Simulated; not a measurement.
Reactions of `N[CH2][SnH2][NH2]`.

Gas-phase electronic energies from the program, PBE0-D4/def2-TZVP geometries. CCSD(T)/CBS is the MP2 limit (def2-TZVPP, def2-QZVPP) plus CCSD(T) − MP2 in def2-TZVPP, frozen cores. This one scheme is used for every species. Elements past krypton have def2 core potentials. For Br, Sb, Sn outer-core shells are correlated without core-valence functions, which leaves a few kJ/mol of doubt a bond. Scalar relativity is left out up to krypton. One conformer a species, not always the lowest.

Q: Order these by ΔE at CCSD(T)/CBS, lowest first. (An estimate is asked.)
A. `N[CH2][SnH2][NH2]` + `[OH][SbH2]` → `NC[O][SbH2]` + `[NH2][SnH3]`
B. `N[CH2][SnH2][NH2]` + `BCBN` → `[BH2][SnH2][NH2]` + `NBCCN`
C. `N[CH2][SnH2][NH2]` + `O[SiH2][AlH][SiH3]` → `N[CH2][SnH3]` + `[NH2][Al]([SiH3])[SiH2]O`
D. `N[CH2][SnH2][NH2]` + `C#CO` → `C#C[O][SnH2][NH2]` + CH₃NH₂
E. `N[CH2][SnH2][NH2]` + CH₃OH → `C[O][SnH2][NH2]` + CH₃NH₂
F. `N[CH2][SnH2][NH2]` + `[NH2][AlH2]` → `NC[NH][AlH2]` + `[NH2][SnH3]`
G. `N[CH2][SnH2][NH2]` + `C#CCC[SiH3]` → `[NH2][SnH2][CH2][SiH3]` + `C#CCCN`
H. `N[CH2][SnH2][NH2]` + `CB(Cl)Br` → `[NH2][SnH2][Br]` + `CB(Cl)CN`

A: C (-25.2 kcal/mol), D (-21.7 kcal/mol), H (-15.1 kcal/mol), E (-12.6 kcal/mol), G (-9.3 kcal/mol), A (+6.5 kcal/mol), F (+8.7 kcal/mol), B (+10.8 kcal/mol).

Largest T1 diagnostic: 0.014, for `[OH][SbH2]`.

Wall times of runs on species here (5 to 14 atoms): PBE0-D4/def2-TZVPP single point (23 runs), 0.45 to 4.9 s each; PBE0-D4/def2-TZVP vibrational analysis (16 runs), 10 s to 4 min each. They ran on 2 to 4 threads of various Arm Neoverse and Intel Xeon processors (where recorded). Some hosts were shared with other jobs. The program was a development build.
